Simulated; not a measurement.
Initial-state core-level shifts of neutral dubnium when its valence configuration changes from [Rn] 5f14 6d3 7s2. Calculated with a radial shooting solver on a logarithmic mesh with Libxc functionals: scalar-relativistic Kohn-Sham, PBE, spin-polarised, spherical densities, finite nucleus; open shells are filled with parallel spins first (spin-orbit coupling, left out, can overturn this in heavy ions); Fermi nuclear charge, rms radius 5.96 fm (estimated from 0.836 A^(1/3) + 0.57 fm). Shifts are changes of the shell-averaged eigenvalues in eV (positive: less bound); the change of the density at the nucleus, which sets a Mossbauer isomer shift, is in e/bohr^3, on a base of 2.137e+07.

[
 {"valence": "5f13 6d4 7s2", "3p": "-7.199", "5s": "-6.809", "5p": "-6.575", "5d": "-6.194", "density at nucleus": "+411"},
 {"valence": "5f14 6d2 7s2 7p1", "3p": "-3.174", "5s": "-3.174", "5p": "-3.178", "5d": "-3.190", "density at nucleus": "+159"},
 {"valence": "5f14 6d2.5 7s2 7p0.5", "3p": "-1.572", "5s": "-1.573", "5p": "-1.575", "5d": "-1.581", "density at nucleus": "+79"},
 {"valence": "5f13 6d4 7p2", "3p": "-10.667", "5s": "-10.289", "5p": "-10.052", "5d": "-9.664", "density at nucleus": "-834"},
 {"valence": "5f13 6d3 7s2 7p1", "3p": "-10.619", "5s": "-10.223", "5p": "-9.991", "5d": "-9.619", "density at nucleus": "+590"},
 {"valence": "5f13.5 6d3 7s2 7p0.5", "3p": "-5.213", "5s": "-5.031", "5p": "-4.920", "5d": "-4.740", "density at nucleus": "+289"},
 {"valence": "5f14 6d3.5 7s1.5", "3p": "+0.615", "5s": "+0.614", "5p": "+0.616", "5d": "+0.622", "density at nucleus": "-295"},
 {"valence": "5f14 6d4 7s1", "3p": "+1.230", "5s": "+1.229", "5p": "+1.232", "5d": "+1.244", "density at nucleus": "-572"},
 {"valence": "5f12 6d3 7s2 7p2", "3p": "-21.901", "5s": "-20.972", "5p": "-20.463", "5d": "-19.671", "density at nucleus": "+1220"}
]

Timing: 10 timed runs behind this took 0.38 to 0.42 s of wall time each (median 0.4 s), on one thread (processor not recorded).
